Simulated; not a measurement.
Reaction (formal exchange of groups at a W–F bond): `[OH][W]([F])(=[S])=[S]` + `C=C(C)F` → `[CH3][W]([OH])(=[S])=[S]` + `C=C(F)F`

Calculated with an electronic-structure code (gas phase, PBE0-D4/def2-TZVP geometries, no zero-point term in ΔE). CCSD(T)/CBS is the MP2 limit (def2-TZVPP, def2-QZVPP) plus CCSD(T) − MP2 in def2-TZVPP, frozen cores. DFT in def2-TZVPP. B3LYP here is the variant with VWN-RPA as its local correlation; programs differ in this. HSE06 is defined as in plane-wave codes. Elements past krypton have def2 core potentials. For W outer-core shells are correlated without core-valence functions, which leaves a few kJ/mol of doubt a bond. One conformer a species, not always the lowest.

| level | ΔE (kcal/mol) | difference from CCSD(T)/CBS |
| --- | --- | --- |
| LDA (SPW92) | 36.3 | -1.2 |
| PBE-D4 | 37.7 | 0.2 |
| revPBE-D4 | 38.5 | 1.0 |
| BLYP-D4 | 39.6 | 2.1 |
| r2SCAN-D4 | 38.8 | 1.3 |
| B97M-V | 40.1 | 2.6 |
| B3LYP-D4 | 38.6 | 1.1 |
| r2SCANh-D4 | 38.2 | 0.7 |
| r2SCAN0-D4 | 37.3 | -0.2 |
| HSE06-D4 | 36.5 | -1.0 |
| CAM-B3LYP-D4 | 38.9 | 1.4 |
| ωB97X-V | 38.1 | 0.6 |
| B2PLYP | 39.0 | 1.5 |
| PBE-QIDH | 36.6 | -0.9 |
| PBE | 38.2 | 0.7 |
| revPBE | 38.5 | 1.0 |
| BLYP | 40.4 | 2.9 |
| r2SCAN | 39.0 | 1.5 |
| PBE0 | 37.1 | -0.4 |
| B3LYP | 39.4 | 1.9 |
| r2SCANh | 38.4 | 0.9 |
| r2SCAN0 | 37.5 | 0.0 |
| HSE06 | 37.0 | -0.5 |
| BHLYP | 38.6 | 1.1 |
| CAM-B3LYP | 39.5 | 2.0 |
| LC-ωPBE | 38.8 | 1.3 |
| RPA@PBE/def2-TZVPP | 36.5 | -1.0 |
| HF/def2-SVP | 34.9 | -2.6 |
| MP2/def2-SVP | 35.8 | -1.7 |
| CCSD/def2-SVP | 34.5 | -3.0 |
| CCSD(T)/def2-SVP | 35.1 | -2.4 |
| HF/def2-TZVPP | 37.3 | -0.2 |
| MP2/def2-TZVPP | 36.7 | -0.8 |
| SCS-MP2/def2-TZVPP | 37.3 | -0.2 |
| CCSD(T)/def2-TZVPP | 36.2 | -1.3 |
| HF/def2-QZVPP | 37.5 | 0.0 |
| SCS-MP2/def2-QZVPP | 38.0 | 0.5 |
| HF/CBS(def2) | 37.5 | 0.0 |
| MP2/CBS(def2) | 38.0 | 0.5 |
| CCSD/CBS(def2) | 37.0 | -0.5 |
| CCSD(T)/CBS | 37.5 | 0 |

Largest T1 diagnostic among the species: 0.022, so the coupled-cluster value is less sure than usual.

The D4 term adds −0.8 kcal/mol with B3LYP and −0.5 kcal/mol with PBE0; it sums over pairs of atoms, weighted by their polarisabilities, and B3LYP, whose exchange is more repulsive, gets the larger term. From PBE to PBE0 (25 % exact exchange), in def2-TZVPP and without D4, ΔE moves by −1.1 kcal/mol.

CCSD(T)/CBS has its own doubt, a few kJ/mol and more with outer-core shells, so smaller differences from it don't rank the levels.

Wall-clock times of runs on species here (6 to 9 atoms): revPBE-D4/def2-TZVPP single point (4 runs), 1.1 to 3 s each on 2 to 4 threads; LC-wPBE/def2-TZVPP single point (3 runs), 1.3 to 3.7 s each on 4 threads; B3LYP-D4/def2-TZVPP single point (4 runs), 1.9 to 7 s each on 2 to 4 threads; r2SCAN0-D4/def2-TZVPP single point (4 runs), 2.6 to 7.5 s each on 2 to 4 threads; MP2/def2-QZVPP single point (4 runs), 9.5 to 22 s each on 2 to 4 threads; CCSD(T)/def2-TZVPP single point (4 runs), 29 s to 4.8 min each on 2 to 4 threads. They ran on Arm Neoverse V1 or Arm Neoverse V2 (where recorded). Some hosts were shared, and the program was a development build.
